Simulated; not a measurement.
Relaxation of a periodic cell of 36 atoms, H₃C₂N (contents 6 CH3CN, density as packed 0.78 g/cm³ with natural masses), to a largest force component of 0.3 eV/Å in at most 15 steps.

All numbers below come from an electronic-structure code, DFT PBE-D3(BJ), scalar-relativistic, plane waves, PAW. Settings: accuracy low, cutoff 420 eV, k mesh 1x1x1, fermi-dirac smearing 0.05 eV, no spin polarisation.

```xyz
36
Lattice="8.0517 0.0000 0.0000 0.0000 8.0517 0.0000 0.0000 0.0000 8.0517" Properties=species:S:1:pos:R:3:forces:R:3
C 5.902 2.999 3.690 -0.14 -0.10 0.46
C 5.536 3.022 5.104 -0.37 0.11 1.42
N 5.241 3.040 6.245 0.63 0.22 -1.88
H 5.913 4.014 3.288 0.09 -0.02 -0.17
H 6.894 2.560 3.566 0.17 -0.06 -0.14
H 5.181 2.405 3.125 -0.16 -0.15 -0.03
C 0.052 0.509 6.187 0.02 0.22 0.43
C 0.148 1.035 7.546 -0.08 0.46 1.36
N 0.226 1.460 8.642 -0.16 -0.60 -1.68
H 0.001 1.329 5.469 0.06 0.04 -0.10
H 0.926 -0.104 5.959 0.16 -0.05 -0.06
H -0.845 -0.105 6.084 -0.01 0.07 0.19
C 0.978 4.281 5.375 0.18 -0.38 -0.30
C 1.346 3.256 4.401 0.49 -0.88 -1.00
N 1.643 2.430 3.615 -0.39 1.22 1.18
H 1.867 4.820 5.707 0.16 0.07 0.09
H 0.281 4.992 4.927 -0.04 0.01 -0.02
H 0.502 3.820 6.243 -0.12 0.01 0.23
C 2.800 5.667 1.541 -0.43 -0.05 -0.11
C 1.426 5.606 1.049 -1.38 -0.08 -0.45
N 0.317 5.556 0.651 1.72 0.06 0.58
H 2.809 5.957 2.594 -0.02 0.10 0.20
H 3.279 4.692 1.440 0.09 -0.16 -0.06
H 3.371 6.401 0.969 0.19 0.00 -0.07
C 3.527 0.994 7.575 0.14 -0.20 -0.45
C 3.860 0.620 6.202 0.26 -0.41 -1.34
N 4.128 0.318 5.095 -1.01 0.75 1.75
H 4.381 1.483 8.048 0.15 0.07 -0.06
H 2.679 1.682 7.581 -0.08 0.08 0.03
H 3.265 0.106 8.153 -0.09 -0.08 0.01
C 5.996 6.362 4.598 0.19 -0.16 0.38
C 5.772 6.276 6.039 -0.31 -0.28 1.50
N 5.591 6.206 7.202 0.16 0.16 -1.80
H 5.720 7.353 4.234 -0.08 0.01 0.02
H 7.049 6.184 4.371 0.14 -0.07 -0.11
H 5.393 5.615 4.079 -0.13 0.07 -0.01
```

Q: Where does it end, and by what steps?

A: It did not converge within its limit. The force dipped under the threshold on the way, but the program's further checks kept it going. Limits of this set-up: coarse k mesh, low accuracy level. After 15 steps the energy has fallen by 1.330 eV; H5 moved furthest, 1.93 Å.

| step | energy less start (eV) | largest force component (eV/Å) | accepted |
| --- | --- | --- | --- |
| 0 | 0.0000 | 1.879 | yes |
| 1 | -0.3018 | 0.293 | yes |
| 2 | -0.3018 | 0.294 | yes |
| 3 | -0.5103 | 0.531 | yes |
| 4 | -0.6833 | 0.667 | yes |
| 5 | -0.8108 | 0.919 | yes |
| 6 | -0.9261 | 0.612 | yes |
| 7 | -1.0189 | 0.471 | yes |
| 8 | -1.0821 | 0.511 | yes |
| 9 | -1.1386 | 0.761 | yes |
| 10 | -1.1887 | 0.826 | yes |
| 11 | -1.2326 | 0.637 | yes |
| 12 | -1.2627 | 0.754 | yes |
| 13 | -1.2864 | 0.892 | yes |
| 14 | -1.3092 | 0.920 | yes |
| 15 | -1.3296 | 0.707 | yes |

```xyz
36
Lattice="8.0517 0.0000 0.0000 0.0000 8.0517 0.0000 0.0000 0.0000 8.0517" Properties=species:S:1:pos:R:3
C 5.503 2.349 2.489
C 6.006 2.480 3.841
N 6.415 2.590 4.926
H 5.206 3.334 2.101
H 6.291 1.948 1.833
H 4.618 1.700 2.496
C -0.163 0.255 6.464
C -0.010 1.235 7.522
N 0.130 2.022 8.371
H 0.248 0.650 5.523
H 0.356 -0.669 6.763
H -1.232 0.035 6.326
C 1.331 4.504 6.152
C 2.183 3.997 5.086
N 2.893 3.618 4.236
H 1.912 4.602 7.087
H 0.969 5.504 5.879
H 0.466 3.839 6.330
C 2.999 6.207 2.101
C 1.732 6.316 1.406
N 0.717 6.390 0.840
H 3.098 7.015 2.840
H 3.034 5.246 2.633
H 3.819 6.239 1.368
C 3.807 1.390 7.143
C 3.486 0.694 5.912
N 3.240 0.123 4.930
H 4.520 2.201 6.929
H 2.895 1.805 7.596
H 4.262 0.681 7.854
C 5.575 5.795 4.809
C 5.094 5.680 6.171
N 4.693 5.612 7.259
H 5.455 6.829 4.463
H 6.626 5.489 4.746
H 4.981 5.134 4.166
```

Run time: 57 s on 1 thread of Arm Neoverse V1, with other jobs on the host, peak memory 0.46 GiB.
